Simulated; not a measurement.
Reactions of C2H7SSb, SMILES `C[CH2][SbH][SH]`.

Program: an electronic-structure code. Geometries: PBE0-D4/def2-TZVP. ΔE: electronic, gas phase. CBS: MP2 limit from def2 TZ/QZ plus the TZ coupled-cluster correction, frozen cores. This one scheme is used for every species. def2 core potentials past Kr. For Nb, Sb outer-core shells are correlated without core-valence functions, which leaves a few kJ/mol of doubt a bond. One conformer a species, not always the lowest.

**Question.** Order these by ΔE at CCSD(T)/CBS, lowest first. (An estimate is asked.)
A. `C[CH2][SbH][SH]` + `BOC` → `BOCCC` + `[SH][SbH2]`
B. `C[CH2][SbH][SH]` + `[OH][Al]([OH])[F]` → `[F][SbH][SH]` + `C[CH2][Al]([OH])[OH]`
C. `C[CH2][SbH][SH]` + `OC[SiH](O)[SiH3]` → `C[CH2][SbH][SiH3]` + `OC[SiH](O)S`
D. `C[CH2][SbH][SH]` + `CCC(C)C` → `[SH][SbH2]` + `CCC(C)C(C)C`
E. `C[CH2][SbH][SH]` + `O[Si](O)(O)O` → `CCO[Si](O)(O)O` + `[SH][SbH2]`
F. `C[CH2][SbH][SH]` + `C[SiH2]C` → `C[SiH2][SbH][SH]` + `CCC`
G. `C[CH2][SbH][SH]` + `NC[SiH2]O` → `CO[SiH2]CN` + `[CH3][SbH][SH]`
H. `C[CH2][SbH][SH]` + `[NH]=[Nb]([F])([F])[F]` → `C[N]=[Nb]([F])([F])[F]` + `[CH3][SbH][SH]`

**Answer.** C (-0.64 eV), F (-0.12 eV), H (+0.04 eV), A (+0.12 eV), D (+0.27 eV), G (+0.59 eV), E (+0.72 eV), B (+1.37 eV).

Largest T1 diagnostic: 0.021, for `[NH]=[Nb]([F])([F])[F]`.

Wall-clock times of runs on species here: PBE0-D4/def2-TZVP vibrational analysis (13 runs), 28 s to 5.6 min each. They ran on 2 to 4 threads of various Arm Neoverse and Intel Xeon processors (where recorded). Some shared hosts; development build.
